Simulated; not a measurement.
Program: an electronic-structure code. Geometries: PBE0-D4/def2-TZVP. ΔE: electronic, gas phase. CCSD(T)/CBS adds triple-zeta CCSD(T) − MP2 to the extrapolated MP2 energy (def2 sets, frozen cores). DFT in def2-TZVPP. B3LYP here is the variant with VWN-RPA as its local correlation; programs differ in this. HSE06 is defined as in plane-wave codes. One conformer a species, not always the lowest.

Reaction (redistribution): `N=C=C[SiH2][SiH3]` + `O=CO[SiH3]` → `O=CO[SiH2][SiH3]` + `N=C=C[SiH3]`

`N=C=C[SiH2][SiH3]`:

Cartesian coordinates in Å:
```
N 2.471 -2.017 -0.460
C 1.897 -0.947 -0.490
C 1.166 0.135 -0.551
Si -0.073 0.527 0.771
Si -2.241 0.548 -0.114
H 3.378 -2.055 -0.005
H 1.298 0.785 -1.410
H 0.042 -0.506 1.835
H 0.216 1.860 1.373
H -2.604 -0.801 -0.626
H -2.316 1.517 -1.242
H -3.234 0.952 0.919
```

`O=CO[SiH3]`:

```xyz
8

O     0.186   -1.733   -0.650
C    -0.125   -0.755   -1.267
O    -0.240    0.459   -0.738
Si    0.076    0.628    0.922
H    -0.351   -0.747   -2.343
H    -0.145    2.073    1.152
H    -0.879   -0.182    1.708
H     1.477    0.257    1.215
```

`O=CO[SiH2][SiH3]`:

```xyz
11

O    -1.689   -0.940    0.461
C    -0.837   -1.475    1.116
O     0.352   -0.950    1.365
Si    0.681    0.599    0.714
Si    0.162    0.705   -1.566
H    -0.950   -2.465    1.581
H     2.131    0.739    0.989
H    -0.069    1.600    1.514
H    -1.209    1.229   -1.777
H     0.292   -0.652   -2.158
H     1.137    1.609   -2.240
```

`N=C=C[SiH3]`:

Cartesian coordinates in Å:
```
N -1.855 -0.590 1.458
C -0.760 -0.594 0.930
C 0.441 -0.484 0.427
Si 0.809 0.749 -0.900
H -2.568 -1.203 1.074
H 1.210 -1.146 0.815
H -0.440 1.485 -1.222
H 1.852 1.711 -0.456
H 1.312 0.073 -2.126
```

```tsv
level	ΔE (kJ/mol)	difference from CCSD(T)/CBS
LDA (SPW92)	-1.1	-2.9
PBE-D4	0.5	-1.3
revPBE-D4	-0.1	-1.9
r2SCAN-D4	1.0	-0.8
B97M-V	0.5	-1.3
PBE0-D4	1.2	-0.6
B3LYP-D4	0.7	-1.1
r2SCANh-D4	1.3	-0.5
r2SCAN0-D4	1.6	-0.2
HSE06-D4	1.5	-0.3
CAM-B3LYP-D4	0.6	-1.2
ωB97X-V	0.4	-1.4
ωB97M-V	0.2	-1.6
B2PLYP	3.0	1.2
PBE-QIDH	2.8	1.0
revPBE	3.5	1.7
BLYP	3.1	1.3
r2SCAN	1.2	-0.6
PBE0	2.4	0.6
B3LYP	3.0	1.2
r2SCANh	1.5	-0.3
r2SCAN0	1.9	0.1
HSE06	2.5	0.7
BHLYP	2.7	0.9
CAM-B3LYP	1.8	0.0
LC-ωPBE	1.6	-0.2
RPA@PBE/def2-TZVPP	2.4	0.6
HF/def2-SVP	2.7	0.9
MP2/def2-SVP	3.3	1.5
CCSD/def2-SVP	2.1	0.3
CCSD(T)/def2-SVP	1.8	0.0
HF/def2-TZVPP	3.9	2.1
MP2/def2-TZVPP	3.9	2.1
CCSD/def2-TZVPP	2.9	1.1
CCSD(T)/def2-TZVPP	2.6	0.8
HF/def2-QZVPP	4.1	2.3
SCS-MP2/def2-QZVPP	3.5	1.7
HF/CBS(def2)	4.1	2.3
MP2/CBS(def2)	3.1	1.3
CCSD/CBS(def2)	2.1	0.3
CCSD(T)/CBS	1.8	0
```

Largest T1 diagnostic among the species: 0.016.

Leaving LDA and LC-ωPBE aside and taking each functional with its dispersion term where it has one, the values spread over 3.2 kJ/mol, from revPBE-D4 to B2PLYP.

CCSD(T)/CBS has its own doubt, a few kJ/mol and more with outer-core shells, so smaller differences from it don't rank the levels.

Wall-clock times of runs on species here (8 to 12 atoms): revPBE-D4/def2-TZVPP single point (4 runs), 1.4 to 2.3 s each; PBE0-D4/def2-TZVPP single point (4 runs), 1.9 to 3.3 s each; B3LYP-D4/def2-TZVPP single point (4 runs), 2.8 to 4.9 s each; wB97X-V/def2-TZVPP single point (4 runs), 4.5 to 9 s each; MP2/def2-QZVPP single point (4 runs), 14 to 31 s each; PBE0-D4/def2-TZVP vibrational analysis (4 runs), 78 s to 2.7 min each. They ran on 2 to 4 threads of various Arm Neoverse and Intel Xeon processors. The hosts were shared, and the program was a development build.
